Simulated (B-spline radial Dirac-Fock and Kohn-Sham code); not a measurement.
**The free americium atom: differential elastic cross section for positrons at 91.3 keV**

Model: relativistic (Dirac) partial waves in the static field of the Dirac-Fock atom, without polarisation or absorption potentials. Program: an atomic code on a B-spline grid.

| θ (°) | dσ/dΩ (a₀²/sr) | Sherman function |
| --- | --- | --- |
| 5 | 3.43 | 0.000 |
| 10 | 0.360 | 0.001 |
| 15 | 0.0922 | 0.002 |
| 20 | 0.0333 | 0.003 |
| 25 | 0.0149 | 0.004 |
| 30 | 0.00770 | 0.005 |
| 35 | 0.00441 | 0.006 |
| 40 | 0.00271 | 0.007 |
| 45 | 0.00176 | 0.008 |
| 50 | 0.00120 | 0.009 |
| 55 | 0.000849 | 0.011 |
| 60 | 0.000620 | 0.012 |
| 65 | 0.000466 | 0.013 |
| 70 | 0.000360 | 0.014 |
| 75 | 0.000284 | 0.014 |
| 80 | 0.000228 | 0.015 |
| 85 | 0.000187 | 0.016 |
| 90 | 0.000155 | 0.016 |
| 95 | 0.000131 | 0.016 |
| 100 | 0.000112 | 0.016 |
| 105 | 9.74e-05 | 0.016 |
| 110 | 8.55e-05 | 0.016 |
| 115 | 7.59e-05 | 0.016 |
| 120 | 6.81e-05 | 0.015 |
| 125 | 6.18e-05 | 0.014 |
| 130 | 5.65e-05 | 0.014 |
| 135 | 5.23e-05 | 0.013 |
| 140 | 4.87e-05 | 0.012 |
| 145 | 4.59e-05 | 0.010 |
| 150 | 4.35e-05 | 0.009 |
| 155 | 4.16e-05 | 0.008 |
| 160 | 4.02e-05 | 0.006 |
| 165 | 3.91e-05 | 0.005 |
| 170 | 3.83e-05 | 0.003 |
| 175 | 3.79e-05 | 0.002 |

The total elastic cross section is 1.13 a₀², the first transport cross section 0.00519 a₀² and the second, weighted with (3/2) sin²θ, 0.0127 a₀². The mean deflection is ⟨1 − cos θ⟩ = 0.00460, and 0.043 % of the collisions scatter beyond 90°.

Values without a named source are computed, but for edge energies of neutral atoms, which are taken from tables.
